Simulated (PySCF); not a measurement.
B(H)2(OH)(HNMe2) (C2H10BNO), SMILES BO.CNC (of its parts, which are bonded in the computed structure), neutral, multiplicity 1.

The structure is a stationary point at PBE0-D3(BJ)/def2-SVP. The structure was generated by enumeration; whether it is a known compound was not checked.

Two levels are set side by side: TDA-PBE/def2-SVPD (PySCF) and TDA-ωB97X/def2-SVPD (PySCF). Vertical, same geometry. The lowest singlet is HOMO→LUMO 100 % with PBE and HOMO→LUMO 64 %, HOMO→LUMO+1 18 % with the other functional; states are paired by order. Differences are taken from unrounded values.

```
quantity                              TDA-ωB97X  TDA-PBE  TDA-PBE minus TDA-ωB97X
------------------------------------  ---------  -------  -----------------------
lowest singlet excitation (eV)             7.13     5.15                    -1.98
lowest triplet excitation (TDA) (eV)       6.99     5.07                    -1.91
```

A lower first singlet is the usual sign of a functional without exact exchange. Differences between two approximate levels are no errors against the true value.

Rough cost on one machine, each run with all the roots and properties that it gave: TDA-ωB97X against TDA-PBE about 5 times.
